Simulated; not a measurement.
All-electron atom: Am in [Rn] 5f6.25 6d0.75 7s2 (fractional occupations, a model configuration).

Method: scalar-relativistic Kohn-Sham, LDA (Slater exchange, Perdew-Wang correlation), spin-unpolarised, spherical densities, point nucleus; computed with a radial shooting solver on a logarithmic mesh with Libxc functionals.

Energy parts (eV):
part                       energy
total                  -826557.42
kinetic                 987539.68
electron-nucleus      -2106912.38
Hartree                 306027.14
exchange-correlation    -13211.86

Orbitals (lengths in bohr, moments of r in powers of bohr):
[
 {"orbital": "1s", "occ.": "2", "eigenvalue (eV)": "-125572.3", "<r^4>": "1.642e-07", "<1/r>": "130.6"},
 {"orbital": "2s", "occ.": "2", "eigenvalue (eV)": "-23773.35", "<r^4>": "0.00002215", "<1/r>": "30.77"},
 {"orbital": "2p", "occ.": "6", "eigenvalue (eV)": "-19507.23", "<r^4>": "0.00002091", "<1/r>": "25.16"},
 {"orbital": "3s", "occ.": "2", "eigenvalue (eV)": "-6065.721", "<r^4>": "0.0007805", "<1/r>": "11.30"},
 {"orbital": "3p", "occ.": "6", "eigenvalue (eV)": "-4891.804", "<r^4>": "0.0009563", "<1/r>": "9.734"},
 {"orbital": "3d", "occ.": "10", "eigenvalue (eV)": "-3927.503", "<r^4>": "0.0007410", "<1/r>": "8.998"},
 {"orbital": "4s", "occ.": "2", "eigenvalue (eV)": "-1575.450", "<r^4>": "0.01552", "<1/r>": "4.941"},
 {"orbital": "4p", "occ.": "6", "eigenvalue (eV)": "-1192.763", "<r^4>": "0.02197", "<1/r>": "4.302"},
 {"orbital": "4d", "occ.": "10", "eigenvalue (eV)": "-826.6373", "<r^4>": "0.02730", "<1/r>": "3.887"},
 {"orbital": "4f", "occ.": "14", "eigenvalue (eV)": "-444.6198", "<r^4>": "0.02978", "<1/r>": "3.548"},
 {"orbital": "5s", "occ.": "2", "eigenvalue (eV)": "-356.8596", "<r^4>": "0.2669", "<1/r>": "2.258"},
 {"orbital": "5p", "occ.": "6", "eigenvalue (eV)": "-236.1934", "<r^4>": "0.4459", "<1/r>": "1.935"},
 {"orbital": "5d", "occ.": "10", "eigenvalue (eV)": "-114.5062", "<r^4>": "0.8914", "<1/r>": "1.614"},
 {"orbital": "6s", "occ.": "2", "eigenvalue (eV)": "-53.4668", "<r^4>": "6.422", "<1/r>": "0.9628"},
 {"orbital": "6p", "occ.": "6", "eigenvalue (eV)": "-24.8824", "<r^4>": "17.00", "<1/r>": "0.7519"},
 {"orbital": "5f", "occ.": "6.25", "eigenvalue (eV)": "-5.2453", "<r^4>": "11.10", "<1/r>": "1.039"},
 {"orbital": "7s", "occ.": "2", "eigenvalue (eV)": "-4.5043", "<r^4>": "460.2", "<1/r>": "0.3216"},
 {"orbital": "6d", "occ.": "0.75", "eigenvalue (eV)": "-2.0449", "<r^4>": "361.0", "<1/r>": "0.4013"}
]

The highest occupied level is 6d at -2.045 eV. Summed over all electrons, <r^2> = 98.06 bohr^2, which gives a Langevin (diamagnetic) susceptibility term of -77.7 x 10^-6 cm^3/mol.

Cost: the calculation behind this took 0.21 s (wall time) on one thread (processor not recorded).
